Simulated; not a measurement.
Input (LC-wPBE/def2-TZVPD):

Input:
```yaml
crystal:
  periodic: [false, false, false]
  atoms:
    - {symbol: Si, position_ang: [-0.90981602, 0.03036171, -0.57651487]}
    - {symbol: C, position_ang: [-1.86255620, 1.60789521, -0.50428996]}
    - {symbol: C, position_ang: [-1.33082724, -1.11951178, 0.84275451]}
    - {symbol: N, position_ang: [0.79348572, 0.35132889, -0.49331446]}
    - {symbol: Si, position_ang: [1.99759065, -0.33661729, 0.53734871]}
    - {symbol: H, position_ang: [-1.27097314, -0.63724597, -1.85609012]}
    - {symbol: H, position_ang: [-1.55116046, 2.45039887, 0.10508262]}
    - {symbol: H, position_ang: [-2.79221902, 1.76201197, -1.04227166]}
    - {symbol: H, position_ang: [-2.39278604, -1.37056659, 0.82073754]}
    - {symbol: H, position_ang: [-0.76599487, -2.05233243, 0.77410137]}
    - {symbol: H, position_ang: [-1.11470987, -0.65666185, 1.80748826]}
    - {symbol: H, position_ang: [1.14811396, 1.01164332, -1.17097471]}
    - {symbol: H, position_ang: [2.08913177, -1.81087209, 0.39174796]}
    - {symbol: H, position_ang: [3.30121378, 0.26480394, 0.17070393]}
    - {symbol: H, position_ang: [1.72643970, -0.06320411, 1.97021502]}
basis:
  gaussian:
    orbitals: def2-TZVPD
hamiltonian:
  xc: {name: LC-wPBE}
magnetization: {spin_polarized: true, initial_magnetization: 1}
output: {forces: true}
```

Output:

```
Functional definition: LC-wPBE
integrals: 0.36 GiB planned
1587 factors; their error is unknown
integrals: 0.41 GiB planned
833 factors; integrals over basis functions are off by at most 7.1e-6 eV
0.42 GiB of the device are held for the grids
2.27 GiB of device memory are held for the factors and their scratch space
mean field: 2.13 GiB planned
mean field evaluation 1: about -19470.4543 eV, gradient 4.2e1 eV
mean field evaluation 2: about -19472.4518 eV, gradient 3.6e1 eV
mean field evaluation 4: about -19477.4402 eV, gradient 1.8e0 eV
mean field evaluation 8: about -19477.4615 eV, gradient 1.4e-1 eV
mean field evaluation 16: about -19477.4227 eV, gradient 9.3e-4 eV
mean field -19477.42266587 eV, -715.7820806993 hartree, gradient 4.5e-5 eV, S^2 0.754671; 0 other end points of the search recorded, 0 dependent functions left out
the calculation of the forces begins
reference -19477.42266588 eV, -715.7820806997 hartree; 29, 28 occupied and 258, 259 virtual orbitals, 1587 factors
Total energy: -19477.42266588 eV, -715.7820806997 hartree
Atom 0 at    -0.909816     0.030362    -0.576515 Å, force     0.071984    -0.084499     0.241494 eV/Å
Atom 1 at    -1.862556     1.607895    -0.504290 Å, force     0.024782    -0.022695    -0.007639 eV/Å
Atom 2 at    -1.330827    -1.119512     0.842755 Å, force     0.050644     0.106955    -0.142280 eV/Å
Atom 3 at     0.793486     0.351329    -0.493314 Å, force    -0.001803    -0.031451     0.022370 eV/Å
Atom 4 at     1.997591    -0.336617     0.537349 Å, force    -0.171117     0.060104    -0.110106 eV/Å
Atom 5 at    -1.270973    -0.637246    -1.856090 Å, force     0.007572    -0.002397    -0.021282 eV/Å
Atom 6 at    -1.551160     2.450399     0.105083 Å, force     0.006456    -0.004456     0.005553 eV/Å
Atom 7 at    -2.792219     1.762012    -1.042272 Å, force     0.000390    -0.013046    -0.005688 eV/Å
Atom 8 at    -2.392786    -1.370567     0.820738 Å, force     0.016926     0.007309    -0.007986 eV/Å
Atom 9 at    -0.765995    -2.052332     0.774101 Å, force    -0.014403     0.022985    -0.004773 eV/Å
Atom 10 at    -1.114710    -0.656662     1.807488 Å, force    -0.002366     0.001942    -0.017305 eV/Å
Atom 11 at     1.148114     1.011643    -1.170975 Å, force    -0.011641    -0.039567     0.041589 eV/Å
Atom 12 at     2.089132    -1.810872     0.391748 Å, force     0.009539    -0.016160    -0.008482 eV/Å
Atom 13 at     3.301214     0.264804     0.170704 Å, force     0.009790     0.004780    -0.003432 eV/Å
Atom 14 at     1.726440    -0.063204     1.970215 Å, force     0.003248     0.010196     0.017966 eV/Å
Dipole moment:    -0.091482     0.152069    -0.029058 e Å
```

It need not be the lowest isomer of its formula.
